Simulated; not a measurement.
Cu(PH3)Ph (C₆H₈CuP). The state is a singlet with charge 0. Geometry r2SCAN-D4/def2-SVP; atoms count from 1.

Cartesian coordinates in Å:
```
Cu -0.918 0.515 -1.431
P -2.058 1.136 -3.189
H -2.327 0.200 -4.226
H -1.583 2.189 -4.021
H -3.387 1.619 -3.035
C 0.065 -0.030 0.096
C 1.135 -0.949 0.007
C 1.865 -1.358 1.130
C 1.544 -0.855 2.394
C 0.492 0.057 2.521
C -0.230 0.457 1.390
H 1.418 -1.367 -0.968
H 2.688 -2.073 1.018
H 2.112 -1.171 3.276
H 0.231 0.458 3.507
H -1.048 1.174 1.531
```

The restricted singlet is unstable towards broken spin symmetry in Hartree–Fock (as tested in another run); at PBE0-D4/def2-TZVP this wasn't settled.

Question: Estimate the Mulliken populations from the PBE0/def2-TZVP orbitals of the program.

Answer: 
```
atom  charge (e)  d electrons
 Cu1       -0.29         9.78
  P2        0.02            –
  H3        0.12            –
  H4        0.12            –
  H5        0.12            –
  C6        0.23            –
  C7       -0.23            –
  C8       -0.13            –
  C9       -0.12            –
 C10       -0.13            –
 C11       -0.23            –
 H12        0.10            –
 H13        0.10            –
 H14        0.10            –
 H15        0.10            –
 H16        0.10            –
```
Mulliken values depend strongly on the basis.

Question: And the Mayer bond orders between heavy atoms (over 0.3)?

Answer: Cu1–P2 0.78 (2.19 Å); Cu1–C6 0.82 (1.90 Å); C6–C7 1.34 (1.41 Å); C6–C11 1.34 (1.41 Å); C7–C8 1.41 (1.40 Å); C8–C9 1.42 (1.40 Å); C9–C10 1.42 (1.40 Å); C10–C11 1.41 (1.40 Å).
